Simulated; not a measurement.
The gradient vanishes at this geometry of BH3N.

```xyz
5

B     -0.4441     0.1833     0.0727
N      0.8277    -0.1530    -0.1144
H     -1.2803    -0.6916     0.0803
H     -0.7721     1.3299     0.2332
H      1.6689    -0.6688    -0.2716
```
Charge 0, spin multiplicity 2.

### Question
Is this stationary point a minimum or a saddle point for PBE0-D3(BJ)/def2-TZVP, unrestricted? Give the evidence from the Hessian.

### Answer
Minimum. Modes (cm⁻¹): 157, 308, 752, 914, 1070, 1403, 2475, 2559, 3786. The finite-difference Hessian keeps the D3 coordination weights fixed. At this point <S²> = 0.76.
